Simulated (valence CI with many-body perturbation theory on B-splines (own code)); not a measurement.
## E1 transitions of Fm92+

Level of theory: relativistic CI+MBPT: six valence electrons over a frozen Dirac-Fock core [He], radial functions for each j: 9 s, 9 p, 8 d, 6 f, 3 g, 1 h, with the one-electron correlation potential Σ1, the two-electron term Σ2, the three-electron term Σ3, Breit, model QED; selected CI, second order for the rest, scaled by the run's own slope (own B-spline code, finite nucleus).

No measured spectrum was set against this ion. As an estimate, large intervals hold to a few tenths of a per cent, small ones and those within an open d or f shell to about a per cent. Among the levels kept, up to 2400 cm⁻¹ of a level comes from second order outside the variational space, and about a tenth of that is noise between levels of different J, which matters for small intervals.

Lines 151 to 200 of 213 in falling wavelength, among levels below 22674 eV, chosen from the strongest by gf and those to the six lowest levels. Wavelengths and rates use the calculated energies. Electric multipoles are in the length gauge with retardation, E1 and E2 with the static RPA response of the core. Weak lines are less certain than strong ones. Lines between different terms over intervals too small for the method are left out, as are lines whose strength nearly cancels. The highest levels of a list are the least certain.

Levels are named by their leading jj configuration (3d3/2^4 stands for four electrons in 3d with j = 3/2), which in mixed levels can hold well under half, so a name can repeat and another be missing. Letters in brackets count levels of one name in rising energy.

| λ vac (nm) | Upper | Lower | A (s⁻¹) | S (a.u.) with core polarisation | S without |
| --- | --- | --- | --- | --- | --- |
| 0.08272 | (2s^2 2p1/2 2p3/2^2 3p1/2) J=2 [b] | (2s 2p1/2^2 2p3/2^3) J=1 | 2.34e+12 | 3.26e-06 | 3.26e-06 |
| 0.08267 | (2s^2 2p1/2 2p3/2^2 3p1/2) J=1 [b] | (2s 2p1/2^2 2p3/2^3) J=1 | 1.35e+11 | 1.13e-07 | 1.13e-07 |
| 0.08253 | (2s^2 2p1/2 2p3/2^2 3p1/2) J=1 [a] | (2s 2p1/2^2 2p3/2^3) J=2 | 5.63e+07 | 4.69e-11 | 4.74e-11 |
| 0.08250 | (2s^2 2p1/2 2p3/2^2 3p1/2) J=2 [a] | (2s 2p1/2^2 2p3/2^3) J=2 | 2.13e+11 | 2.94e-07 | 2.94e-07 |
| 0.08243 | (2s^2 2p1/2 2p3/2^2 3p1/2) J=3 | (2s 2p1/2^2 2p3/2^3) J=2 | 2.13e+11 | 4.12e-07 | 4.12e-07 |
| 0.08218 | (2s^2 2p1/2 2p3/2^2 3p1/2) J=0 | (2s 2p1/2^2 2p3/2^3) J=1 | 4.33e+12 | 1.19e-06 | 1.19e-06 |
| 0.08199 | (2s^2 2p1/2 2p3/2^2 3p1/2) J=2 [b] | (2s 2p1/2^2 2p3/2^3) J=2 | 3.90e+12 | 5.30e-06 | 5.30e-06 |
| 0.08194 | (2s^2 2p1/2 2p3/2^2 3p1/2) J=1 [b] | (2s 2p1/2^2 2p3/2^3) J=2 | 1.73e+11 | 1.41e-07 | 1.41e-07 |
| 0.08091 | (2s 2p1/2^2 2p3/2^2 3s) J=2 [a] | (2s 2p1/2^2 2p3/2^3) J=1 | 1.10e+14 | 1.44e-04 | 1.44e-04 |
| 0.08047 | (2s 2p1/2^2 2p3/2^2 3s) J=3 | (2s 2p1/2^2 2p3/2^3) J=2 | 1.90e+14 | 3.43e-04 | 3.42e-04 |
| 0.08040 | (2s^2 2p1/2^2 2p3/2 3s) J=1 | (2s^2 2p1/2^2 2p3/2^2) J=0 | 3.79e+14 | 2.92e-04 | 2.92e-04 |
| 0.08026 | (2s 2p1/2^2 2p3/2^2 3s) J=1 [a] | (2s 2p1/2^2 2p3/2^3) J=1 | 1.02e+14 | 7.83e-05 | 7.82e-05 |
| 0.08021 | (2s 2p1/2^2 2p3/2^2 3s) J=2 [a] | (2s 2p1/2^2 2p3/2^3) J=2 | 1.02e+15 | 1.30e-03 | 1.30e-03 |
| 0.08020 | (2s 2p1/2^2 2p3/2^2 3s) J=1 [b] | (2s 2p1/2^2 2p3/2^3) J=1 | 9.50e+14 | 7.26e-04 | 7.25e-04 |
| 0.08012 | (2s 2p1/2^2 2p3/2^2 3s) J=2 [b] | (2s 2p1/2^2 2p3/2^3) J=1 | 1.68e+14 | 2.13e-04 | 2.13e-04 |
| 0.08009 | (2s^2 2p1/2 2p3/2^2 3s) J=2 [a] | (2s^2 2p1/2 2p3/2^3) J=2 | 4.08e+13 | 5.17e-05 | 5.17e-05 |
| 0.08001 | (2s^2 2p1/2 2p3/2^2 3s) J=2 [a] | (2s^2 2p1/2 2p3/2^3) J=1 | 1.56e+14 | 1.98e-04 | 1.97e-04 |
| 0.07999 | (2s^2 2p1/2 2p3/2^2 3s) J=1 [a] | (2s^2 2p1/2 2p3/2^3) J=2 | 1.92e+14 | 1.46e-04 | 1.46e-04 |
| 0.07999 | (2s^2 2p1/2 2p3/2^2 3s) J=3 | (2s^2 2p1/2 2p3/2^3) J=2 | 1.92e+14 | 3.39e-04 | 3.39e-04 |
| 0.07996 | (2s^2 2p1/2^2 2p3/2 3s) J=2 | (2s^2 2p1/2^2 2p3/2^2) J=2 | 5.70e+14 | 7.19e-04 | 7.18e-04 |
| 0.07993 | (2s 2p1/2^2 2p3/2^2 3s) J=0 | (2s 2p1/2^2 2p3/2^3) J=1 | 5.56e+14 | 1.40e-04 | 1.40e-04 |
| 0.07991 | (2s^2 2p1/2 2p3/2^2 3s) J=1 [a] | (2s^2 2p1/2 2p3/2^3) J=1 | 9.57e+14 | 7.23e-04 | 7.23e-04 |
| 0.07991 | (2s^2 2p1/2 2p3/2^2 3s) J=2 [b] | (2s^2 2p1/2 2p3/2^3) J=2 | 1.01e+15 | 1.28e-03 | 1.28e-03 |
| 0.07989 | (2s^2 2p1/2^2 2p3/2 3s) J=1 | (2s^2 2p1/2^2 2p3/2^2) J=2 | 9.45e+14 | 7.14e-04 | 7.13e-04 |
| 0.07983 | (2s^2 2p1/2 2p3/2^2 3s) J=2 [b] | (2s^2 2p1/2 2p3/2^3) J=1 | 1.33e+14 | 1.68e-04 | 1.67e-04 |
| 0.07957 | (2s 2p1/2^2 2p3/2^2 3s) J=1 [a] | (2s 2p1/2^2 2p3/2^3) J=2 | 4.76e+14 | 3.55e-04 | 3.55e-04 |
| 0.07951 | (2s 2p1/2^2 2p3/2^2 3s) J=1 [b] | (2s 2p1/2^2 2p3/2^3) J=2 | 2.10e+14 | 1.56e-04 | 1.56e-04 |
| 0.07948 | (2s^2 2p1/2 2p3/2^2 3s) J=1 [b] | (2s^2 2p1/2 2p3/2^3) J=2 | 4.79e+14 | 3.56e-04 | 3.56e-04 |
| 0.07943 | (2s 2p1/2^2 2p3/2^2 3s) J=2 [b] | (2s 2p1/2^2 2p3/2^3) J=2 | 2.55e+13 | 3.15e-05 | 3.15e-05 |
| 0.07942 | (2s^2 2p1/2 2p3/2^2 3s) J=0 | (2s^2 2p1/2 2p3/2^3) J=1 | 5.79e+14 | 1.43e-04 | 1.43e-04 |
| 0.07941 | (2s^2 2p1/2 2p3/2^2 3s) J=1 [b] | (2s^2 2p1/2 2p3/2^3) J=1 | 9.55e+13 | 7.08e-05 | 7.07e-05 |
| 0.07621 | (2s 2p1/2^2 2p3/2^2 3p1/2) J=3 | (2s^2 2p1/2 2p3/2^3) J=2 | 1.02e+11 | 1.56e-07 | 1.56e-07 |
| 0.07619 | (2s 2p1/2^2 2p3/2^2 3p1/2) J=2 [a] | (2s^2 2p1/2 2p3/2^3) J=2 | 1.68e+11 | 1.83e-07 | 1.83e-07 |
| 0.07612 | (2s 2p1/2^2 2p3/2^2 3p1/2) J=2 [a] | (2s^2 2p1/2 2p3/2^3) J=1 | 5.14e+11 | 5.60e-07 | 5.59e-07 |
| 0.07543 | (2s 2p1/2^2 2p3/2^2 3p1/2) J=1 [a] | (2s^2 2p1/2 2p3/2^3) J=2 | 1.45e+11 | 9.22e-08 | 9.22e-08 |
| 0.07542 | (2s 2p1/2^2 2p3/2^2 3p1/2) J=1 [b] | (2s^2 2p1/2 2p3/2^3) J=2 | 6.35e+10 | 4.04e-08 | 4.04e-08 |
| 0.07542 | (2s 2p1/2^2 2p3/2^2 3p1/2) J=2 [b] | (2s^2 2p1/2 2p3/2^3) J=2 | 8.55e+11 | 9.05e-07 | 9.04e-07 |
| 0.07537 | (2s 2p1/2^2 2p3/2^2 3p1/2) J=1 [a] | (2s^2 2p1/2 2p3/2^3) J=1 | 8.05e+10 | 5.10e-08 | 5.09e-08 |
| 0.07535 | (2s 2p1/2^2 2p3/2^2 3p1/2) J=1 [b] | (2s^2 2p1/2 2p3/2^3) J=1 | 2.69e+11 | 1.71e-07 | 1.70e-07 |
| 0.07535 | (2s 2p1/2^2 2p3/2^2 3p1/2) J=2 [b] | (2s^2 2p1/2 2p3/2^3) J=1 | 3.35e+11 | 3.53e-07 | 3.53e-07 |
| 0.07535 | (2s 2p1/2^2 2p3/2^2 3p1/2) J=0 | (2s^2 2p1/2 2p3/2^3) J=1 | 1.80e+12 | 3.80e-07 | 3.80e-07 |
| 0.07069 | (2s^2 2p1/2^2 2p3/2 3d3/2) J=1 | (2s^2 2p1/2^2 2p3/2^2) J=0 | 5.29e+14 | 2.77e-04 | 2.77e-04 |
| 0.07037 | (2s^2 2p1/2^2 2p3/2 3d3/2) J=2 | (2s^2 2p1/2^2 2p3/2^2) J=2 | 5.99e+14 | 5.15e-04 | 5.15e-04 |
| 0.07033 | (2s^2 2p1/2^2 2p3/2 3d3/2) J=3 | (2s^2 2p1/2^2 2p3/2^2) J=2 | 2.28e+14 | 2.74e-04 | 2.74e-04 |
| 0.07030 | (2s^2 2p1/2^2 2p3/2 3d3/2) J=1 | (2s^2 2p1/2^2 2p3/2^2) J=2 | 9.31e+14 | 4.79e-04 | 4.79e-04 |
| 0.06904 | (2s^2 2p1/2^2 2p3/2 3d5/2) J=1 | (2s^2 2p1/2^2 2p3/2^2) J=0 | 5.02e+15 | 2.44e-03 | 2.45e-03 |
| 0.06883 | (2s^2 2p1/2^2 2p3/2 3d5/2) J=2 | (2s^2 2p1/2^2 2p3/2^2) J=2 | 3.60e+15 | 2.89e-03 | 2.89e-03 |
| 0.06875 | (2s^2 2p1/2^2 2p3/2 3d5/2) J=3 | (2s^2 2p1/2^2 2p3/2^2) J=2 | 8.11e+15 | 9.11e-03 | 9.11e-03 |
| 0.06867 | (2s^2 2p1/2^2 2p3/2 3d5/2) J=1 | (2s^2 2p1/2^2 2p3/2^2) J=2 | 4.79e+14 | 2.29e-04 | 2.29e-04 |
| 0.05786 | (2s^2 2p1/2 2p3/2^2 3s) J=1 [a] | (2s^2 2p1/2^2 2p3/2^2) J=0 | 2.23e+11 | 6.39e-08 | 6.39e-08 |

Run time: the run behind this took 4.7 min on one thread of Intel Xeon at 2.3 GHz. The host was shared with other jobs, which can slow a run.
